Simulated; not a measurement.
Cost and result for the atomization energy of CH4BClSe, SMILES `C[Se]BCl` (8 atoms, 7 bonds).

The species carries charge 0 and has multiplicity 1. Correlated methods include outer-core shells of Se, which these sets cover unevenly. Scalar relativity is left out up to krypton. The geometry is a stationary point of PBE0-D4/def2-TZVP. It is one conformer, not always the lowest. Program: an electronic-structure code. All runs use 4 threads of an Arm Neoverse V1 on a shared host. Times are those of one run each, without the atoms' runs, and a repeat can differ threefold. Electronic energies, without spin–orbit coupling; frozen cores. CCSD(T)/CBS adds CCSD(T) − MP2 in def2-TZVPP to the MP2 limit, and its time is that of the two runs behind it. T1 = 0.012. With those shells the extrapolation isn't a true limit. B3LYP takes the VWN-RPA correlation (the form of Gaussian; ORCA's B3LYP/G). HSE06 is the plane-wave form, built on full-range PBE exchange.

CCSD(T)/CBS is a level of theory with its own doubt, some kJ/mol a heavy atom from the limit and from the frozen cores, so smaller differences don't rank the functionals.

| level | functions | wall time |
| --- | --- | --- |
| LDA (SPW92)/def2-TZVPP | 208 | 0.95 s |
| revPBE-D4/def2-TZVPP | 208 | 1.6 s |
| BLYP-D4/def2-TZVPP | 208 | 1.6 s |
| BHLYP-D4/def2-TZVPP | 208 | 2.4 s |
| HSE06-D4/def2-TZVPP | 208 | 2.5 s |
| CCSD(T)/def2-SVP | 98 | 3.3 s |
| B3LYP-D4/def2-TZVPP (with forces) | 208 | 3.5 s |
| B2PLYP/def2-TZVPP | 208 | 3.7 s |
| B97M-V/def2-TZVPP | 208 | 7 s |
| ωB97M-V/def2-TZVPP (with forces) | 208 | 8.5 s |
| MP2/def2-QZVPP | 393 | 14 s |
| CCSD(T)/def2-TZVPP | 208 | 75 s |
| CCSD(T)/CBS(def2) | – | 89 s |

What atomization energy does each give, and how far from CCSD(T)/CBS? (An estimate is asked.)

Computed: 
| level | atomization (kJ/mol) | difference from CCSD(T)/CBS | per bond |
| --- | --- | --- | --- |
| LDA (SPW92)/def2-TZVPP | 3174.1 | 400.3 | 57.2 |
| revPBE-D4/def2-TZVPP | 2773.0 | -0.8 | -0.1 |
| BLYP-D4/def2-TZVPP | 2761.1 | -12.7 | -1.8 |
| BHLYP-D4/def2-TZVPP | 2704.5 | -69.3 | -9.9 |
| HSE06-D4/def2-TZVPP | 2800.4 | 26.6 | 3.8 |
| CCSD(T)/def2-SVP | 2630.6 | -143.2 | -20.5 |
| B3LYP-D4/def2-TZVPP (with forces) | 2771.1 | -2.7 | -0.4 |
| B2PLYP/def2-TZVPP | 2745.3 | -28.5 | -4.1 |
| B97M-V/def2-TZVPP | 2795.6 | 21.8 | 3.1 |
| ωB97M-V/def2-TZVPP (with forces) | 2778.3 | 4.5 | 0.6 |
| MP2/def2-QZVPP | 2797.6 | 23.8 | 3.4 |
| CCSD(T)/def2-TZVPP | 2707.6 | -66.2 | -9.5 |
| CCSD(T)/CBS(def2) | 2773.8 | 0.0 | 0.0 |

The D4 term adds +28.5 kJ/mol with B3LYP and +14.7 kJ/mol with PBE0; it sums over pairs of atoms, weighted by their polarisabilities, and B3LYP, whose exchange is more repulsive, gets the larger term. In def2-TZVPP, CCSD(T) changes the Hartree–Fock value by +633.4 kJ/mol (the triples alone add +45.8 kJ/mol) and MP2 changes it by +685.4 kJ/mol; breaking electron pairs costs correlation energy, which Hartree–Fock lacks. From BLYP to BHLYP (50 % exact exchange), in def2-TZVPP and without D4, the atomization energy moves by −41.3 kJ/mol: exact exchange takes away binding that semilocal exchange gives to molecules.

For some Ge, Se and Sn compounds the MP2-based and the directly extrapolated limit differ by 10 to 25 kJ/mol.
